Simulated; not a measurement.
Consider the formal exchange of groups at a C–Si bond: `C[SiH2][Ga]([F])[Cl]` + `[OH][SnH2][F]` → `[CH3][SnH]([OH])[F]` + `[F][Ga]([SiH3])[Cl]`.

Calculated with an electronic-structure code (gas phase, PBE0-D4/def2-TZVP geometries, no zero-point term in ΔE). CCSD(T)/CBS adds triple-zeta CCSD(T) − MP2 to the extrapolated MP2 energy (def2 sets, frozen cores). DFT in def2-TZVPP. B3LYP here is the variant with VWN-RPA as its local correlation; programs differ in this. HSE06 is defined as in plane-wave codes. def2 core potentials past Kr. For Ga, Sn outer-core shells are correlated without core-valence functions, which leaves a few kJ/mol of doubt a bond. Scalar relativity is left out up to krypton. One conformer a species, not always the lowest.

```tsv
level	ΔE (kJ/mol)	difference from CCSD(T)/CBS
LDA (SPW92)	9.9	10.9
PBE-D4	6.5	7.5
HSE06-D4	6.9	7.9
ωB97X-V	5.0	6.0
B2PLYP	2.6	3.6
BLYP	2.9	3.9
B3LYP	4.1	5.1
r2SCAN0	6.6	7.6
HSE06	6.2	7.2
CAM-B3LYP	5.6	6.6
RPA@PBE/def2-TZVPP	-0.3	0.7
HF/def2-SVP	6.0	7.0
HF/def2-TZVPP	4.2	5.2
MP2/def2-TZVPP	-0.5	0.5
SCS-MP2/def2-TZVPP	-0.1	0.9
HF/def2-QZVPP	4.1	5.1
CCSD(T)/CBS	-1.0	0
```

Largest T1 diagnostic among the species: 0.014.

In def2-TZVPP, CCSD(T) changes the Hartree–Fock value by −3.5 kJ/mol (the triples alone add −0.5 kJ/mol) and MP2 changes it by −4.7 kJ/mol. At CCSD(T), def2-SVP lies +4.4 kJ/mol from the extrapolated value and def2-TZVPP +1.7 kJ/mol. Leaving LDA and LC-ωPBE aside and taking each functional with its dispersion term where it has one, the values, not all of them listed here, spread over 11.3 kJ/mol, from B2PLYP to B97M-V. LDA lies +4.3 kJ/mol from PBE without D4.

CCSD(T)/CBS has its own doubt, a few kJ/mol and more with outer-core shells, so smaller differences from it don't rank the levels.

Wall times of runs on species here (6 to 10 atoms): PBE-D4/def2-TZVPP single point (4 runs), 1.4 to 4.1 s each on 2 to 4 threads; PBE0-D4/def2-TZVP vibrational analysis (4 runs), 45 s to 2.5 min each on 2 to 4 threads, plus one NVIDIA H100 GPU for one of the runs. The processor was AMD EPYC 7R13 (where recorded). Some hosts and some GPUs were shared with other jobs. The program was a development build.
